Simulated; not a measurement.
Gas-phase electronic energies from the program, PBE0-D4/def2-TZVP geometries. CBS: MP2 limit from def2 TZ/QZ plus the TZ coupled-cluster correction, frozen cores. This one scheme is used for every species. Elements past krypton have def2 core potentials. For In outer-core shells are correlated without core-valence functions, which leaves a few kJ/mol of doubt a bond. One conformer a species, not always the lowest.

`CCN` + `[OH][InH][OH]` → `C[CH2][In]([OH])[OH]` + NH₃  (formal exchange of groups at a C–N bond)

```
               species  MP2/def2-SVP energy (Eh)
                 `CCN`                -134.62329
       `[OH][InH][OH]`                -341.03546
`C[CH2][In]([OH])[OH]`                -419.33712
                   NH₃                 -56.33509
```

(1) Work out ΔE.

Largest T1 diagnostic among the species: 0.017.

Results:

(1) ΔE = (-419.33712) + (-56.33509) − (-134.62329) − (-341.03546) = -0.01346 Eh = -35.3 kJ/mol. CCSD(T)/CBS gives -55.0 kJ/mol.

From BLYP to BHLYP (50 % exact exchange), in def2-TZVPP and without D4, ΔE moves by +8.9 kJ/mol. At CCSD(T), def2-SVP lies +25.5 kJ/mol from the extrapolated value and def2-TZVPP +4.9 kJ/mol. In def2-TZVPP, CCSD(T) changes the Hartree–Fock value by −20.9 kJ/mol (the triples alone add −2.8 kJ/mol) and MP2 changes it by −29.8 kJ/mol.

Wall times of runs on species here (4 to 12 atoms): PBE0-D4/def2-TZVPP single point (4 runs), 0.46 to 3.8 s each; PBE0-D4/def2-TZVP vibrational analysis (4 runs), 7.5 s to 3.6 min each. They ran on 2 to 4 threads of AMD EPYC 7R13 or Arm Neoverse V1 (where recorded). Some hosts were shared, so the times are rough. The program was a development build.
